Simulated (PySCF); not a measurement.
# BAt and its ions

RHF-CCSD(T); PySCF, scalar-relativistic core potentials, basis sets B cc-pVDZ, At cc-pVDZ-PP with ECP60. Neutral (RHF): singlet (closed shell), Re = 2.259 Å, ωe = 535 cm⁻¹, De = 3.11 eV.

BAt⁺ (UHF): doublet (σ ↑), Re = 2.080 Å, ωe = 710 cm⁻¹. The energies at the minima are -286.15737 hartree for BAt and -285.83174 for BAt⁺.

Q: Work out the adiabatic ionisation energy, without and with harmonic zero-point energies (1 hartree = 27.2114 eV, 1 eV = 8065.5 cm⁻¹), and the change of the bond length.

A: At CCSD(T): 0.32563 hartree = 8.861 eV between the minima; the zero-point term (710.0 − 535.0)/2 cm⁻¹ = +0.011 eV makes it 8.872 eV. Re changes by -17.9 pm against the neutral. The electron leaves a σ orbital, and the shorter bond of the ion fits an antibonding orbital, or a change in how ionic the bond is.

Correlated steps freeze 5 core orbitals. Correlated levels converge slowly with the basis: in double zeta they bind strong bonds too weakly, by up to about 1 eV, and carry superposition errors of some tenths. Spin–orbit coupling is left out, which matters for elements this heavy, above all for dissociation energies. Where the molecule has an RHF reference, its open-shell atoms are computed with UHF. States were picked by a PBE0 search and need not be the measured ground states.

Neutral and ion stand on different kinds of reference determinant, which adds to the error of the difference.
